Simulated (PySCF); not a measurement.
Excitations are Tamm–Dancoff values on a coarser integration grid. The basis has no diffuse functions, so Rydberg states are missing or too high.

Cartesian coordinates (Å):
SMILES: C=[Si](C)C
```xyz
12

C     -0.5318     1.8788    -0.1025
Si    -0.0715     0.2459    -0.0147
C      1.6956    -0.2962     0.2097
C     -1.2907    -1.1563    -0.1346
H      0.1864     2.6878    -0.0315
H     -1.5640     2.1832    -0.2334
H      2.0236    -0.9205    -0.6256
H      2.3531     0.5723     0.2714
H      1.8125    -0.8849     1.1234
H     -2.3021    -0.7685    -0.2649
H     -1.0575    -1.8076    -0.9810
H     -1.2695    -1.7727     0.7680
```
Charge 0, spin multiplicity 1.

**Question.** What S1 excitation (TDA), total energy and HOMO does PBE-D3(BJ)/def2-TZVP // PBE0-D3(BJ)/def2-TZVP (PySCF) give?

**Answer.** 
```yaml
S1 excitation (TDA): 4.92 eV
total_energy: -408.3353 Ha
HOMO: -4.93 eV
```
